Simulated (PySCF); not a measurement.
Finite-field polarisability of P²⁺ (phosphorus, charge +2)

[Ne] 3s2 3p1, 2P determinant. All numbers are calculated (PySCF 2.14, the non-relativistic Hamiltonian (point nucleus), in def2-QZVPPD (10s6p5d2f1g, 76 functions)). Frozen: [Ne]. Energy changes in a uniform field (μhartree):

| axis | F (au) | HF | MP2 | CCSD | CCSD(T) |
| --- | --- | --- | --- | --- | --- |
| x | 0.0045 | -99.571 | -96.645 | -95.544 | -95.455 |
| x | 0.009 | -398.297 | -386.602 | -382.194 | -381.840 |
| y | 0.0047 | -100.441 | -98.076 | -96.432 | -96.388 |
| y | 0.0094 | -401.840 | -392.386 | -385.808 | -385.632 |

By symmetry the remaining axis equals x.

Question: Derive α along x at CCSD(T) from the two fields.

Answer: With ΔE = −αF²/2 − γF⁴/24, α = −(16 ΔE(F) − ΔE(2F))/(6F²) = 9.427 bohr³.

Question: And the mean polarisability at each level?

Answer: The components xx, yy, zz at CCSD(T) are 9.427, 8.726, 9.427, the third axis being equal by symmetry to one of the two computed. Means: HF 9.587, MP2 9.323, CCSD 9.201, CCSD(T) 9.194 bohr³.
